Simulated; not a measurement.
A set of 12 reactions (hydrolysis), with CCSD(T)/CBS values in kJ/mol:

```json
{"reaction": "`[SeH][SiH]1C[SiH2]1` + H₂O → `O[SiH]1C[SiH2]1` + H₂Se", "ΔE": "11.9"}
{"reaction": "`C[SiH](C)CCl` + H₂O → `C[SiH](C)CO` + HCl", "ΔE": "52.2"}
{"reaction": "`CO[Si]F` + H₂O → `O[Si]F` + CH₃OH", "ΔE": "6.9"}
{"reaction": "`Cl[SiH]1[SiH2]S1` + H₂O → `O[SiH]1[SiH2]S1` + HCl", "ΔE": "2.2"}
{"reaction": "`O=[CH][GeH2][SiH3]` + H₂O → `[OH][GeH2][SiH3]` + `C=O`", "ΔE": "-32.0"}
{"reaction": "`[CH3][Ge]([OH])([OH])[SiH3]` + H₂O → `[OH][Ge]([OH])([OH])[SiH3]` + CH₄", "ΔE": "-55.3"}
{"reaction": "`C[N](C)[Ti]1234([F])([N](C)C)[C@H]5[C@@H]1[C@@H]2[C@@H]3[C@H]54` + H₂O → `C[N](C)[Ti]1234([OH])([N](C)C)[C@H]5[C@@H]1[C@@H]2[C@@H]3[C@H]54` + H–F", "ΔE": "58.6"}
{"reaction": "`B[SiH](F)BCl` + H₂O → `B[SiH](O)F` + `BCl`", "ΔE": "-119.8"}
{"reaction": "`C[SiH2]B(F)Cl` + H₂O → `C[SiH2]B(O)Cl` + H–F", "ΔE": "3.9"}
{"reaction": "`[NH2][Zn][NH2]` + H₂O → `[NH2][Zn][OH]` + NH₃", "ΔE": "-23.0"}
{"reaction": "`[NH]=[V]([NH2])([NH2])[Cl]` + H₂O → `[NH]=[V]([NH2])([OH])[Cl]` + NH₃", "ΔE": "-37.7"}
{"reaction": "`[NH2][Mg][Br]` + H₂O → `[OH][Mg][Br]` + NH₃", "ΔE": "-60.7"}
```

Computed with an electronic-structure code on PBE0-D4/def2-TZVP structures; ΔE is electronic, products minus reactants. CBS: MP2 limit from def2 TZ/QZ plus the TZ coupled-cluster correction, frozen cores. This one scheme is used for every species. Functionals use def2-TZVPP. B3LYP here is the variant with VWN-RPA as its local correlation; programs differ in this. For Br, Ge, Mg, Se, Ti, V outer-core shells are correlated without core-valence functions, which leaves a few kJ/mol of doubt a bond. Scalar relativity is left out up to krypton. One conformer a species, not always the lowest. Close contacts that the SMILES don't draw, and that count in the energies: H···Si 1.63 Å in `O[SiH]1C[SiH2]1`.

(1) Give the mean, mean absolute and largest difference (level minus CCSD(T)/CBS, kJ/mol) for: PBE-D4, r2SCAN-D4, B3LYP-D4, ωB97X-V, ωB97M-V, B2PLYP, PBE, PBE0, HF/def2-TZVPP, SCS-MP2/def2-TZVPP, HF/def2-QZVPP, SCS-MP2/def2-QZVPP, HF/CBS(def2), CCSD/CBS(def2). (An estimate is asked.)

The largest T1 diagnostic in the set is 0.031, for `[NH]=[V]([NH2])([NH2])[Cl]` (customary mark 0.02).

CCSD(T)/CBS is a level of theory with its own doubt, and the functionals carry their triple-zeta basis error, so these figures describe this set and don't rank the functionals.

Results:

(1) The program gave:
| level | mean | mean absolute | largest |
| --- | --- | --- | --- |
| PBE-D4 | 1.9 | 5.1 | 21.2 |
| r2SCAN-D4 | -1.7 | 4.7 | -11.0 |
| B3LYP-D4 | -2.8 | 4.4 | -9.8 |
| ωB97X-V | -3.0 | 5.1 | 9.5 |
| ωB97M-V | -3.7 | 5.2 | -18.6 |
| B2PLYP | -4.7 | 6.4 | -10.3 |
| PBE | 0.6 | 6.1 | 17.7 |
| PBE0 | 0.2 | 4.0 | 9.4 |
| HF/def2-TZVPP | -9.5 | 13.5 | -30.1 |
| SCS-MP2/def2-TZVPP | -4.3 | 4.4 | -14.5 |
| HF/def2-QZVPP | -9.7 | 13.9 | -31.0 |
| SCS-MP2/def2-QZVPP | -2.7 | 3.1 | -12.9 |
| HF/CBS(def2) | -9.8 | 14.0 | -31.2 |
| CCSD/CBS(def2) | -1.0 | 1.6 | -3.6 |

Wall-clock times of runs on species here (2 to 31 atoms): PBE-D4/def2-TZVPP single point (33 runs), 0.2 to 7 s each on 2 to 11 threads, plus one NVIDIA H100 GPU for 3 of the runs; B3LYP-D4/def2-TZVPP single point (33 runs), 0.25 to 12 s each on 2 to 11 threads, plus one NVIDIA H100 GPU for 3 of the runs; B97M-V/def2-TZVPP single point (25 runs), 0.45 to 21 s each on 2 to 11 threads, plus one NVIDIA H100 GPU for 2 of the runs; wB97M-V/def2-TZVPP single point (33 runs), 0.55 to 28 s each on 2 to 11 threads, plus one NVIDIA H100 GPU for 3 of the runs; PBE0-D4/def2-TZVP relaxation (33 runs), 0.65 to 92 s each on 2 to 11 threads, plus one NVIDIA H100 GPU for 4 of the runs; CCSD(T)/def2-TZVPP single point (31 runs), 0.25 s to 18 min each on 2 to 11 threads, plus one NVIDIA H100 GPU for 4 of the runs. They ran on various AMD EPYC, Arm Neoverse and Intel Xeon processors (where recorded). Some hosts and some GPUs were shared with other jobs. The program was a development build.
